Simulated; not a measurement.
One change: `BN=C` becomes `BN=CC`.

PBE0-D4/def2-TZVP geometries, multiplicity 1.

| property | `BN=C` |
| --- | --- |
| LUMO energy (ωB97M-V/def2-TZVPP) / eV | 1.28 |
| zero-point energy (PBE0-D4/def2-TZVP) / kJ/mol | 134.9 |
| HOMO energy (PBE/def2-TZVPP) / eV | -6.64 |
| HOMO–LUMO gap (ωB97M-V/def2-TZVPP) / eV | 11.52 |
| HOMO energy (PBE0/def2-TZVPP) / eV | -7.92 |
| LUMO energy (B3LYP/def2-TZVPP) / eV | -1.17 |

Q: What does the change do to each property? (Best estimate.)

A: The calculation gave: 
```csv
property,`BN=CC`,shift
LUMO energy (ωB97M-V/def2-TZVPP) / eV,1.73,0.45
zero-point energy (PBE0-D4/def2-TZVP) / kJ/mol,209.6,74.7
HOMO energy (PBE/def2-TZVPP) / eV,-6.46,0.18
HOMO–LUMO gap (ωB97M-V/def2-TZVPP) / eV,11.76,0.24
HOMO energy (PBE0/def2-TZVPP) / eV,-7.71,0.21
LUMO energy (B3LYP/def2-TZVPP) / eV,-0.71,0.46
```

With PBE0 the HOMO rises by 0.21 eV and the LUMO rises by 0.45 eV, so the gap widens by about 0.24 eV. PBE moves the HOMO by 0.18 eV and ωB97M-V by 0.20 eV. The zero-point energy changes by 74.7 kJ/mol with +9 modes.

B3LYP here is the variant with VWN-RPA as its local correlation; programs differ in this.

Positive LUMOs are unbound, so they and the gaps depend on the basis.

Wall-clock times of runs on species here (7 to 10 atoms): PBE0-D4/def2-TZVPP single point (2 runs), 1.2 to 2 s each; PBE0-D4/def2-TZVP vibrational analysis (2 runs), 40 s to 1.7 min each. They ran on 2 threads of Arm Neoverse V1 or Arm Neoverse V2. The hosts were shared with other jobs. The program was a development build.
